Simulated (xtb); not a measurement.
C4H16Ga2N2, singlet, geometry from GFN2-xTB (such geometries of metal compounds can be far from the true shape). Base run: GFN2-xTB (xtb).

Geometry (Å):
```xyz
24

Ga     1.4860    -0.0287     0.0028
Ga    -1.4860     0.0287    -0.0025
N      0.0274     1.4167     0.0072
H      0.0408     2.0365    -0.8024
H      0.0377     2.0268     0.8242
C      2.2968    -0.0453     1.8573
H      2.9072    -0.9363     2.0291
H      1.5084    -0.0304     2.6162
H      2.9411     0.8213     2.0300
C      2.2861    -0.0432    -1.8563
H      2.8953    -0.9341    -2.0331
H      2.9292     0.8236    -2.0322
H      1.4928    -0.0276    -2.6102
N     -0.0274    -1.4167     0.0058
H     -0.0379    -2.0358    -0.8044
H     -0.0406    -2.0275     0.8222
C     -2.3034     0.0436     1.8491
H     -2.9484    -0.8232     2.0187
H     -2.9144     0.9345     2.0196
H     -1.5177     0.0280     2.6108
C     -2.2794     0.0449    -1.8645
H     -2.9219    -0.8217    -2.0435
H     -1.4835     0.0299    -2.6155
H     -2.8880     0.9360    -2.0426
```
All else is at xtb's defaults.
Base energy -24.96658 Eh.

The base run was repeated with changes; each row names its change, and settings that it needs were set with it.

| change | ΔE vs base (kcal/mol) | HOMO-LUMO gap (eV) | dipole (D) | G_solv (kcal/mol) | SCF cycles |
|---|---|---|---|---|---|
| base | 0.000 | 5.81 | 0.01 | - | 11 |
| gbsa = acetonitrile | -8.39 | 5.81 | 0.01 | -8.53 | 10 |
| etemp = 3000 | -0.001 | 5.81 | 0.01 | - | 11 |
| etemp = 5000 | -0.087 | 5.82 | 0.01 | - | 11 |
| alpb = hexane | -8.06 | 5.83 | 0.01 | -8.10 | 11 |
| acc = 30 | 0.000 | 5.81 | 0.01 | - | 9 |
| alpb = dmf | -10.22 | 5.83 | 0.02 | -10.39 | 11 |

ALPB and GBSA are two models with their own fitted parameters for each solvent, which aren't always the measured dielectric constant.
